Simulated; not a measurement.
Reactions of C₂H₉NOSi, SMILES `C[SiH](N)CO`.

Gas-phase electronic energies from the program, PBE0-D4/def2-TZVP geometries. CCSD(T)/CBS adds triple-zeta CCSD(T) − MP2 to the extrapolated MP2 energy (def2 sets, frozen cores). This one scheme is used for every species. Functionals use def2-TZVPP. For Ge outer-core shells are correlated without core-valence functions, which leaves a few kJ/mol of doubt a bond. Scalar relativity is left out up to krypton. One conformer a species, not always the lowest.

```json
{"reaction": "`C[SiH](N)CO` → `CCO` + `N[SiH]`", "CCSD(T)/CBS(def2) (eV)": "1.87"}
{"reaction": "`C[SiH](N)CO` + `[NH2][GeH3]` → `C[SiH](N)[GeH2][NH2]` + CH₃OH", "CCSD(T)/CBS(def2) (eV)": "-0.21"}
{"reaction": "`C[SiH](N)CO` + H₂S → `C[SiH](S)CO` + NH₃", "CCSD(T)/CBS(def2) (eV)": "?"}
{"reaction": "`C[SiH](N)CO` + `C=O` → `N[SiH](C=O)CO` + CH₄", "CCSD(T)/CBS(def2) (eV)": "0.15"}
{"reaction": "`C[SiH](N)CO` + H–F → `N[SiH](F)CO` + CH₄", "CCSD(T)/CBS(def2) (eV)": "?"}
{"reaction": "`C[SiH](N)CO` + `N[SiH2]F` → `C[Si@H](N)[Si@@H](N)F` + CH₃OH", "CCSD(T)/CBS(def2) (eV)": "0.09"}
```

**Question.** Fill in the missing values. (Best estimate.)

**Answer.** The calculation gave: `C[SiH](N)CO` + H₂S → `C[SiH](S)CO` + NH₃: -0.14 eV; `C[SiH](N)CO` + H–F → `N[SiH](F)CO` + CH₄: -1.62 eV.

Largest T1 diagnostic: 0.015, for `C=O`.

Wall times of runs on species here (2 to 15 atoms): PBE0-D4/def2-TZVPP single point (16 runs), 0.15 to 4.3 s each on 2 to 4 threads, plus one NVIDIA H100 GPU for 3 of the runs; PBE0-D4/def2-TZVP vibrational analysis (12 runs), 1.2 s to 4.1 min each on 2 to 4 threads. They ran on various AMD EPYC and Arm Neoverse processors (where recorded). Some hosts and some GPUs were shared with other jobs. The program was a development build.
